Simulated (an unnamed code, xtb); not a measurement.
Species: SrF2, charge 0, multiplicity 1. SMILES: [F][Sr][F]

Atoms: Sr1, F2, F3. Bonds: Sr1-F2, Sr1-F3.

Optimised bond lengths (Å) and angles (degrees) at several levels: GFN1-xTB with xtb; GFN2-xTB with xtb; SVWN5/def2-TZVP with the unnamed code; PBE/def2-TZVP with the unnamed code; r2SCAN/def2-TZVP with the unnamed code; wB97X-V/def2-TZVP with the unnamed code; MP2/def2-TZVP with the unnamed code. The MP2 run uses a large frozen core: 6 of the 14 doubly occupied orbitals, as many as the F 1s and Sr 4s and 4p shells hold, are left uncorrelated. Leaving the Sr semicore uncorrelated tends to lengthen the bonds, so the MP2 geometry reflects this choice as well as the method.

| coordinate | GFN1-xTB | GFN2-xTB | SVWN5/def2-TZVP | PBE/def2-TZVP | r2SCAN/def2-TZVP | wB97X-V/def2-TZVP | MP2/def2-TZVP |
|---|---|---|---|---|---|---|---|
| Sr1-F2 | 2.003 | 2.024 | 2.095 | 2.131 | 2.126 | 2.140 | 2.181 |
| F2-Sr1-F3 | 131.5 | 99.0 | 122.8 | 125.8 | 127.3 | 133.9 | 139.4 |
